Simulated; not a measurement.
Values are calculated unless marked as measured or tabulated.
Sg2+, 104 electrons, occupied as [Rn] 5f14 6d3 7s0.5 7p0.5 (fractional occupations, a model configuration). Code: a radial shooting solver on a logarithmic mesh with Libxc functionals. Model: scalar-relativistic Kohn-Sham, PW91, spin-unpolarised, spherical densities, finite nucleus; Fermi nuclear charge, rms radius 5.97 fm (estimated from 0.836 A^(1/3) + 0.57 fm).

X-ray form factor f0, the Fourier transform of the density (f0(0) = 104):

sin(theta)/lambda (1/angstrom),f0 (electrons)
0.05,102.862
0.1,99.819
0.15,95.625
0.2,90.913
0.25,86.059
0.3,81.280
0.4,72.418
0.5,64.812
0.6,58.468
0.8,48.758
1,41.773
1.25,35.370
1.5,30.387
2,22.540

Timing: the calculation behind this took 0.24 s on one thread (processor not recorded).
